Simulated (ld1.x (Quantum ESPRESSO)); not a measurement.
# Before and after: TM potential for Po

polonium, norm-conserving Troullier–Martins (Kleinman–Bylander form), made with ld1.x (Quantum ESPRESSO) 7.5 (LDA (PZ), scalar-relativistic). Core [Xe] 4f14 5d10, reference 6s2 6p4. Waves: 6s (bound): rc 1.90 bohr; 6p (bound): rc 2.05 bohr. Local part: the p channel. Core correction: none.

All-electron outer shells of the reference configuration (LDA (PZ), scalar-relativistic, ld1.x):

```tsv
shell	level (eV)	outermost node (bohr)	outermost maximum (bohr)
5p	-106.27	0.47	0.83
5d	-33.33	0.50	0.99
6s	-17.20	0.96	1.79
6p	-5.82	1.11	2.30
```

Change: core correction a·sin(br)/r model core inside 1.50 bohr.

Cutoffs: the cutoffs (Ry, on a coarse ladder) from which the occupation-weighted sum of valence levels, in a spherical-Bessel basis at the reference potential, stays within 10 and 1 mRy of its value at 400 Ry; they do not see the model core or the augmentation charge, which bear on the density cutoff. Errors are all-electron minus pseudo energies relative to the spin-unpolarised reference configuration.

How do hardness, ghosts and transferability respond?

The potential gets neither clearly harder nor softer (30 Ry and 50 Ry → 30 Ry and 50 Ry); of the 9 tests that both files solve, the error grows in 6 and shrinks in 3 by more than 15 % and 0.3 meV (median size 18.8 → 12.9 meV); neither file shows a bound ghost. A model core, the more so a compact one, raises the density cutoff, which this test does not measure.

```csv
quantity,base,changed
"cutoff, loose",30 Ry,30 Ry
"cutoff, tight",50 Ry,50 Ry
bound ghosts,none,none
"error for 6s2 6p3, meV [ΔE 9.43 eV]",+1.1,-8.9
"error for 6s2 6p2, meV [ΔE 26.72 eV]",+19,-47
"error for 6s2 6p1, meV [ΔE 52.59 eV]",+76,-154
"error for 6s2 6p3.5, meV [ΔE 3.79 eV]",-0.5,-2.4
"error for 6s1 6p5, meV [ΔE 11.56 eV]",+12,-23
"error for 6s2 6p4.3, meV [ΔE -1.44 eV]",+1.0,+0.6
"error for 6s0 6p6, meV [ΔE 23.47 eV]",+61,-87
"error for 6s2 6p4 (spin-polarised), meV [ΔE -0.44 eV]",+86,+0.1
"error for 6s2 6p3 (spin-polarised), meV [ΔE 8.22 eV]",+278,-13
s: phases at 2.25 bohr within 0.05 rad from the reference energy up to (Ry; the scan ends near 5),1.9,1.9
p: phases at 2.25 bohr within 0.05 rad from the reference energy up to (Ry; the scan ends near 5),3.8,3.8
```

Two timed runs behind this needed 1.9 s of wall time each, on one thread (processor not recorded).
